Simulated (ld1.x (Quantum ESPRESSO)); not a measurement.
Pu (Z = 94): PAW pseudisation with BP86, scalar-relativistic reference atom.

```json
{"Element": "Pu", "Generator": "ld1.x (Quantum ESPRESSO) 7.5", "Type": "PAW", "Functional": "BP86", "Relativity": "scalar-relativistic", "Frozen core": "[Xe] 4f14 5d10", "Valence charge": "16", "Reference configuration": "5f6 6s2 6p6 6d0 7s2 7p0", "Partial waves": "6s (bound): rcut 1.80, rcutus 2.25 bohr; 7s (bound): rcut 1.80, rcutus 2.25 bohr; 6p (bound): rcut 2.60, rcutus 3.05 bohr; 7p (bound, empty): rcut 2.60, rcutus 3.05 bohr; 6d (bound, empty): rcut 4.05, rcutus 4.45 bohr; 6d channel at 1.15 Ry: rcut 4.05, rcutus 4.45 bohr; 5f (bound): rcut 1.45, rcutus 1.65 bohr; 5f channel at 0.3 Ry: rcut 1.45, rcutus 1.65 bohr", "Local potential": "all-electron potential smoothed inside 2.70 bohr (lloc = -1)", "Core correction": "Bessel-smoothed model core inside 1.70 bohr", "Augmentation charge": "PSQ, inside the norm-conserving radii"}
```

What the tests gave:

| Property | Result |
| --- | --- |
| Configuration tests | test run stopped at test 1 of 7 (negative rho) |
| Lowest eigenvalue of the overlap operator | -0.49 (p channel); it is negative, so in a basis up to 400 Ry S is not positive definite and the file is unfit for use |
| Density cutoff estimated by the generator | 295 Ry |

The ghost test of this file was not conclusive. Its overlap operator is not positive definite in a basis up to 400 Ry (lowest eigenvalue s -0.01, p -0.49), so the file is unfit for use: the generalised eigenproblem breaks down once the basis is large enough, and its test numbers describe a broken file.

Generation and tests took about 3.3 s on one core of a shared server CPU.
